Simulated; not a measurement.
Final energies of CH6Si2 ([SiH3][C][SiH3]) in kcal/mol relative to the state "triplet", each level at its own relaxed geometry (unnamed code in def2-TZVP; open shells unrestricted; singlets unrestricted at PBE, unrestricted at r2SCAN, unrestricted at B3LYP (VWN5), unrestricted at PBE0). An optimiser finds the nearest stationary point, so a lower structure may exist.

A dagger marks a broken-symmetry M_S = 0 solution, which mixes the singlet with higher spin states; where it is the zero, the whole column rests on it.

The multiplicity alone is fixed; the levels may sit in different spatial states of the open shells.

The structure taken as zero, at PBE0/def2-TZVP:

```xyz
9

Si     1.7335     0.4340     0.3405
C      0.0002    -0.0023     0.0020
Si    -1.7335    -0.4345    -0.3402
H      2.6223    -0.7221     0.0415
H      1.8994     0.8071     1.7721
H      2.1474     1.5870    -0.5053
H     -2.2899     0.4654    -1.3875
H     -2.5518    -0.2936     0.8954
H     -1.8277    -1.8410    -0.8186
```
Charge 0, spin multiplicity 3.

| state | ends at PBE0 as | PBE | r2SCAN | B3LYP (VWN5) | PBE0 |
|---|---|---|---|---|---|
| singlet | bonds of the start (D3h) | 7.7† | 6.8† | 7.8† | 8.8† |
| triplet | bonds of the start (D3h) | 0.0 | 0.0 | 0.0 | 0.0 |

singlet at PBE0: With <S²> = 1.01, this M_S = 0 solution mixes singlet and triplet and is not a pure singlet.
